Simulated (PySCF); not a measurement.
# Correlation energy of Rn²⁺ (radon, charge +2)

[Xe] 4f14 5d10 6s2 6p3 7s1, high-spin 5S determinant (an excited configuration). Calculation: PySCF 2.14, in aug-cc-pwCVTZ-DK3 (11s10p8d5f1g, 125 functions); the spin-free X2C one-electron Hamiltonian (Gaussian nucleus). Frozen: [Xe] 4f14 5d10; 6 electrons correlated.

```json
{"level": "CCSD", "correlation energy (mhartree)": "-84.85"}
{"level": "(T)", "correlation energy (mhartree)": "-2.49"}
{"level": "CCSD(T)", "correlation energy (mhartree)": "-87.34"}
```

Diagnostics: T1 = 0.0075, D1 = 0.0255, largest double amplitude 0.033.

Task: Is a single reference adequate?

Result: Yes, within this model without spin-orbit coupling: T1 lies below 0.03 and no double amplitude reaches 0.07.

Spin-orbit coupling is strong in this species, so the high-spin LS determinant is a model state.
